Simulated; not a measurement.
**Energy profile**

The step: C₂H₆AlF ([CH3][Al]([CH3])[F]) + NH₃ → CH₅AlFN ([CH3][Al]([NH2])[F]) + CH₄; bonds formed: C2–H5; dative contacts that become bonds: Al1–N6; bonds broken: Al1–C2, H5–N6 (atoms numbered as in the saddle structure below).

```csv
atom,x (Å),y (Å),z (Å)
Al1,-0.2593,0.6603,0.0623
C2,1.5130,-0.4723,0.5162
C3,-0.7032,0.4885,-1.8205
F4,-0.0543,2.1576,0.7617
H5,0.2371,-0.7071,1.1087
N6,-1.0787,-0.5059,1.3140
H7,2.0172,-0.7161,1.4553
H8,2.0412,0.4239,0.1571
H9,1.7033,-1.2731,-0.2007
H10,-1.6409,1.0024,-2.0543
H11,-0.8192,-0.5571,-2.1215
H12,0.0691,0.9266,-2.4595
H13,-1.7010,-1.2548,1.0443
H14,-1.3242,-0.1728,2.2367
```

Electronic energies by CCSD(T) at an estimated basis limit (MP2 extrapolated from triple and quadruple zeta, plus CCSD(T) − MP2 in triple zeta), on PBE0-D4/def2-TZVP structures; C2H9AlFN, closed shell; no counterpoise correction. Program: an electronic-structure code. Basis: def2-TZVPP and def2-QZVPP. Cores are frozen in the correlated methods. Extrapolation: Hartree–Fock as exp(−7.88 √X), correlation as X^−2.97.

**Question.** Give the profile in eV, counted from the separated reactants. (Judge from chemistry; the value comes from the calculation.)

**Answer.** The calculation gives:
| point | eV |
| --- | --- |
| separated: C2H6AlF (linked as [CH3][Al]([CH3])[F]; Al1, C2, C3, F4, H7, H8, H9, H10, H11, H12; singlet) + NH3 (H5, N6, H13, H14; singlet) | 0.000 |
| start structure | -1.228 |
| saddle | 0.267 |
| end structure | -1.114 |
| separated: CH5AlFN (linked as [CH3][Al]([NH2])[F]; Al1, C3, F4, N6, H10, H11, H12, H13, H14; singlet) + CH4 (C2, H5, H7, H8, H9; singlet) | -1.028 |

T1 diagnostic: at most 0.011. The start structure is not quite a true minimum (one mode of 31i cm⁻¹).

The step is the kind of exchange with an N–H group that builds nitride films in atomic layer and chemical vapour deposition.

For scale, one of the runs: CCSD(T)/def2-TZVPP, 292 basis functions, launched by `dft run in.yaml --threads 8 --pin off --events-out ev --progress --plain --max-ram 19148MiB`. Time: 2.5 min of wall clock on 8 CPU threads of an Arm Neoverse V1; the host was shared. Peak host memory: 9.5 GiB.
